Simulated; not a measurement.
Born–Oppenheimer molecular dynamics of C₂H₇AlFO (12 atoms, charge 0, multiplicity 2). It starts at the highest image of a converged band, a first-order saddle point between two minima.

All numbers below come from UKS PBE0-D4/def2-SVP.

| Property | Result |
| --- | --- |
| ensemble | NVE (velocity Verlet) |
| time step | 0.5 fs |
| steps asked | 200 |
| starting velocities drawn for | 300 K |
| seed | 10689 |

First frame:

```xyz
12
Properties=species:S:1:pos:R:3
Al -0.075 0.117 -0.064
H -0.270 0.951 1.637
C 1.704 0.053 -0.870
H 1.904 -1.015 -1.078
H 1.643 0.536 -1.862
C 2.824 0.666 -0.033
H 3.811 0.555 -0.512
H 2.667 1.745 0.133
H 2.893 0.200 0.963
O -1.356 -0.809 -0.704
H -2.268 -0.818 -0.412
F 0.051 -0.080 1.861
```

(1) How far do the bonds stretch over the last three quarters of this one trajectory? (Pairs bonded in most of those frames.)

Results:

(1) 
```csv
bond,mean (Å),spread (Å),shortest,longest
Al1–C3,1.991,0.019,1.94,2.02
Al1–O10,1.723,0.015,1.70,1.75
H2–F12,0.929,0.008,0.92,0.95
C3–H4,1.107,0.024,1.07,1.14
C3–H5,1.106,0.010,1.09,1.13
C3–C6,1.539,0.048,1.46,1.61
C6–H7,1.105,0.018,1.08,1.13
C6–H8,1.107,0.024,1.07,1.14
C6–H9,1.101,0.016,1.08,1.13
O10–H11,0.961,0.018,0.93,0.99
```

Pairs bonded in part of these frames only: Al1–F12 11 %.

Mean temperature of the second half: 216 K. The conserved energy stayed within 0.17 meV per atom of its start (net change 0.071 meV per atom), so the integration is sound. A run of 0.1 ps of so small a system gives no equilibrium averages.

Time of the run: 6 min on 4 threads of Arm Neoverse V2, with other jobs on the host, peak memory 0.32 GiB.
